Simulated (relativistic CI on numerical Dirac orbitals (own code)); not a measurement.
# Forbidden transitions in Ds LXV

Calculated at this level of theory: Dirac-Coulomb-Breit CI, separate exchange-only KLI orbitals for each configuration, model QED, unscaled Slater integrals (own radial code, finite nucleus).

Configurations in the expansion (outside the closed core [Ar] 3d10): 4s²4p⁶4d¹⁰, 4s²4p⁶4d⁹4f, 4s²4p⁵4d¹⁰4f, 4s4p⁶4d¹⁰4f, 4s²4p⁶4d⁹5s, 4s²4p⁶4d⁹5p, 4s²4p⁶4d⁹5d, 4s²4p⁵4d¹⁰5s, 4s²4p⁶4d⁹5f, 4s²4p⁵4d¹⁰5p, 4s²4p⁶4d⁹5g, 4s²4p⁶4d⁹6s, 4s²4p⁵4d¹⁰5d, 4s²4p⁶4d⁹6p, 4s4p⁶4d¹⁰5s, 4s²4p⁵4d¹⁰5f, 4s²4p⁶4d⁹6d, 4p⁶4d¹⁰4f², 4p⁶4d⁹4f³, 4p⁵4d¹⁰4f³, 4p⁶4d⁹4f²5s, 4p⁶4d⁹4f²5p, 4p⁶4d⁹4f²5d. Double excitations out of closed p, d and f shells are left out; levels of such configurations are missing from the list, as are those of other unlisted configurations, and high levels can miss mixing partners. These lack a partner that the ground configuration has and come out too high: 4s²4p⁵4d¹⁰5s, 4s²4p⁶4d⁹5f, 4s²4p⁵4d¹⁰5p, 4s²4p⁶4d⁹5g, 4s²4p⁶4d⁹6s.

```tsv
λ vac (nm)	Lower	Upper	Type	A (s⁻¹)	gf	Branching (%)
0.32568	4s²4p⁶4d⁹4f ³H°6 [8]	4p⁶4d⁹4f³ ³K°8 [300]	E2	1.21e+06	3.26e-08	n/a
0.32617	4s²4p⁶4d⁹4f ³H°6 [8]	4p⁶4d⁹4f³ ⁵K°8 [288]	E2	3.98e+05	1.08e-08	n/a
0.32784	4s²4p⁶4d⁹4f ³H°6 [8]	4p⁶4d⁹4f³ ³K°8 [268]	E2	2.23e+06	6.12e-08	n/a
0.32828	4s²4p⁶4d⁹4f ³F°4 [10]	4p⁶4d⁹4f³ ³H°6 [274]	E2	5.88e+06	1.24e-07	n/a
0.32842	4s²4p⁶4d⁹4f ³G°5 [11]	4p⁶4d⁹4f³ ³I°7 [275]	E2	6.61e+06	1.60e-07	n/a
0.32868	4s²4p⁶4d⁹4f ³H°6 [8]	4p⁶4d⁹4f³ ¹L°8 [248]	E2	2.76e+06	7.60e-08	n/a
0.32913	4s²4p⁶4d⁹4f ³H°6 [8]	4p⁶4d⁹4f³ ³L°8 [240]	E2	4.13e+06	1.14e-07	n/a
0.32983	4s²4p⁶4d⁹4f ³H°5 [4]	4p⁶4d⁹4f³ ³L°7 [203]	E2	5.52e+06	1.35e-07	n/a
0.33005	4s²4p⁶4d⁹4f ³H°6 [8]	4p⁶4d⁹4f³ ⁵L°8 [217]	E2	1.35e+06	3.75e-08	n/a
0.33050	4s²4p⁶4d⁹4f ³G°4 [7]	4p⁶4d⁹4f³ ³K°6 [204]	E2	4.40e+06	9.36e-08	n/a
0.48865	4s²4p⁶4d¹⁰ ¹S0 [1]	4s²4p⁵4d¹⁰5f ¹D2 [139]	E2	5.41e+11	9.68e-03	7.8
0.76240	4s²4p⁶4d⁹4f ³H°5 [18]	4s²4p⁶4d⁹5f ³H°5 [97]	E2	1.40e+10	1.34e-03	2.1
0.93210	4s²4p⁶4d¹⁰ ¹S0 [1]	4s²4p⁶4d⁹5s ³D2 [35]	E2	7.27e+09	4.73e-04	92.2
1.0388	4s²4p⁶4d¹⁰ ¹S0 [1]	4s²4p⁶4d⁹5s ¹D2 [31]	E2	8.02e+09	6.49e-04	89.2
1.3409	4s²4p⁶4d⁹4f ³H°4 [14]	4s²4p⁶4d⁹5p ³F°2 [36]	E2	1.77e+09	2.39e-04	2.5
1.3432	4s²4p⁶4d⁹4f ³H°5 [4]	4s²4p⁶4d⁹5p ³F°3 [33]	E2	1.54e+09	2.92e-04	2.1
2.9492	4s²4p⁶4d¹⁰ ¹S0 [1]	4s²4p⁶4d⁹4f ¹D°2 [9]	M2	6.18e+05	4.03e-07	55.4
8.5029	4s²4p⁶4d⁹4f ³D°2 [5]	4s²4p⁶4d⁹4f ³G°3 [16]	M1	1.18e+06	8.98e-06	5.5
8.6029	4s²4p⁶4d⁹4f ³P°1 [3]	4s²4p⁶4d⁹4f ³F°2 [15]	M1	2.62e+06	1.45e-05	12.7
8.6104	4s²4p⁶4d⁹4f ¹D°2 [9]	4s²4p⁶4d⁹4f ³F°3 [19]	M1	4.26e+06	3.31e-05	19.5
8.7918	4s²4p⁶4d⁹4f ³F°3 [6]	4s²4p⁶4d⁹4f ³G°3 [16]	M1	6.32e+06	5.13e-05	29.2
8.8096	4s²4p⁶4d⁹4f ³H°6 [8]	4s²4p⁶4d⁹4f ³H°5 [18]	M1	1.74e+07	2.22e-04	78.2
8.8488	4s²4p⁶4d⁹4f ³G°4 [7]	4s²4p⁶4d⁹4f ³G°3 [16]	M1	1.39e+07	1.15e-04	64.3
8.9373	4s²4p⁶4d⁹4f ³F°4 [10]	4s²4p⁶4d⁹4f ³G°4 [20]	M1	7.13e+06	7.69e-05	32.8
9.0600	4s²4p⁶4d⁹4f ³F°4 [10]	4s²4p⁶4d⁹4f ³F°3 [19]	M1	8.41e+06	7.24e-05	38.4
9.0660	4s²4p⁶4d⁹4f ³D°2 [5]	4s²4p⁶4d⁹4f ³F°2 [15]	M1	8.25e+06	5.08e-05	39.9
9.1369	4s²4p⁶4d⁹4f ³G°5 [11]	4s²4p⁶4d⁹4f ³G°4 [20]	M1	1.22e+07	1.38e-04	56.4
9.1757	4s²4p⁶4d⁹5s ¹D2 [31]	4s²4p⁶4d⁹5s ³D1 [34]	M1	2.13e+07	8.05e-05	12.1
9.2120	4s²4p⁶4d⁹4f ³H°5 [4]	4s²4p⁶4d⁹4f ³H°4 [14]	M1	1.66e+07	1.90e-04	82.2
9.2185	4s²4p⁶4d⁹4f ³D°3 [12]	4s²4p⁶4d⁹4f ³G°4 [20]	M1	1.81e+06	2.07e-05	8.3
9.3204	4s²4p⁶4d⁹4f ¹D°2 [9]	4s²4p⁶4d⁹4f ³P°2 [17]	M1	8.41e+06	5.47e-05	42.4
9.3491	4s²4p⁶4d⁹4f ³D°3 [12]	4s²4p⁶4d⁹4f ³F°3 [19]	M1	8.44e+06	7.75e-05	38.6
9.3951	4s²4p⁶4d⁹4f ³F°3 [6]	4s²4p⁶4d⁹4f ³F°2 [15]	M1	9.59e+06	6.34e-05	46.4
9.4311	4s²4p⁶4d⁹4f ³F°4 [10]	4s²4p⁶4d⁹4f ³H°5 [18]	M1	5.57e+05	8.17e-06	2.5
9.6536	4s²4p⁶4d⁹4f ³G°5 [11]	4s²4p⁶4d⁹4f ³H°5 [18]	M1	3.65e+06	5.61e-05	16.4
9.7736	4s²4p⁶4d⁹4f ³G°4 [7]	4s²4p⁶4d⁹4f ³H°4 [14]	M1	3.17e+06	4.09e-05	15.7
10.192	4s²4p⁶4d⁹4f ³D°3 [12]	4s²4p⁶4d⁹4f ³P°2 [17]	M1	3.69e+06	2.88e-05	18.6
12.036	4s²4p⁶4d⁹4f ³D°1 [13]	4s²4p⁶4d⁹4f ³P°2 [17]	M1	7.09e+06	7.70e-05	35.8
24.421	4s²4p⁶4d⁹4f ³D°2 [5]	4s²4p⁶4d⁹4f ³D°3 [12]	M1	3.97e+05	2.48e-05	57.0
26.519	4s²4p⁶4d⁹4f ³P°1 [3]	4s²4p⁶4d⁹4f ¹D°2 [9]	M1	2.84e+05	1.50e-05	25.4
26.966	4s²4p⁶4d⁹4f ³F°3 [6]	4s²4p⁶4d⁹4f ³D°3 [12]	M1	2.55e+05	1.95e-05	36.6
27.283	4s²4p⁶4d⁹4f ³H°4 [14]	4s²4p⁶4d⁹4f ³H°5 [18]	M1	5.58e+05	6.85e-05	2.5
28.263	4s²4p⁶4d⁹4f ³G°4 [7]	4s²4p⁶4d⁹4f ³G°5 [11]	M1	4.38e+05	5.77e-05	81.5
29.699	4s²4p⁶4d⁹4f ³F°3 [6]	4s²4p⁶4d⁹4f ³F°4 [10]	M1	3.21e+05	3.82e-05	69.6
31.552	4s²4p⁶4d⁹4f ³H°5 [4]	4s²4p⁶4d⁹4f ³H°6 [8]	M1	3.78e+05	7.33e-05	100.0
```

Terms are leading LS components. Brackets give the number of a level in order of energy, since labels repeat. The list gives strong lines, with weight on those to low levels, among the lowest 400 of 2658 levels, so that lines to higher ones, which can be the strongest, are missing. Levels whose partners in the same complex of configurations lie outside the list can be far off, and so can their lines. Rates are taken at the computed energies, electric ones in the length gauge.

At this charge energies of transitions that change n are usually good to better than 1 %, and those within a shell (Δn = 0) to a few per cent.

LS names give the leading component of a level, which can be under half, so a name can repeat, a term be missing and a line seem to break the LS rules.

Cost: the calculation behind this took 4.2 s (wall time) on one thread of Arm Neoverse V1. The host was shared with other jobs, which can slow a run.
